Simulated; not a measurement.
Ideal-gas functions of `[OH][GeH]1[O][AlH]1` at 800 K and 1 bar, from a frequency run at PBE0-D4/def2-TZVP.

Molar mass 134.61 g/mol, point group C1 (symmetry number 1), electronic degeneracy 1, moments of inertia 50.171, 206.493, 209.878 u Å². Harmonic wavenumbers (cm⁻¹, unscaled): 151, 193, 270, 365, 408, 418, 619, 627, 697, 733, 862, 940, 1954, 2130, 3899.

Use S(trans) = R[1.5 ln M + 2.5 ln T − 1.1517]; rotational temperatures θ = 24.2544 K / I; S(rot) = R[ln(√π/σ · √(T³/θAθBθC)) + 1.5]; for each mode x = 1.438777 ν̃/T, S = R[x/(eˣ − 1) − ln(1 − e⁻ˣ)] and H = RT x/(eˣ − 1); 1 cm⁻¹ = 0.0119627 kJ/mol; R = 8.31446 J/(mol·K).

**Question.** By hand: the entropy, in J/(mol·K).

**Answer.** Translation 190.5. Rotation: θ = 0.4834, 0.1175, 0.1156 K, giving 121.5. Vibration, mode by mode: 19.18, 17.15, 14.40, 11.96, 11.07, 10.88, 7.84, 7.74, 6.96, 6.59, 5.45, 4.87, 1.15, 0.89, 0.06, in all 126.2. Electronic 0.0. Sum 438.2 J/(mol·K).

**Question.** By hand: H − E and G − E in kJ/mol, counted from the electronic energy.

**Answer.** Zero-point energy ½ × 14266 × 0.0119627 = 85.3; thermal vibration 50.6; translation, rotation and pV give 4 RT = 26.6. H − E = 162.5 kJ/mol, and G − E = 162.5 − 800 × 438.2/1000 = -188.1 kJ/mol.

Vibration gives 29 % of the entropy. The sum counts one conformer and one mirror image; others add a mixing term.

Wall times of runs on this molecule (7 atoms): PBE0-D4/def2-TZVP relaxation, 37 s; PBE0-D4/def2-TZVP vibrational analysis, 2.1 min. They ran on 2 threads of Arm Neoverse V2. The hosts were shared, so the times are rough. The program was a development build.
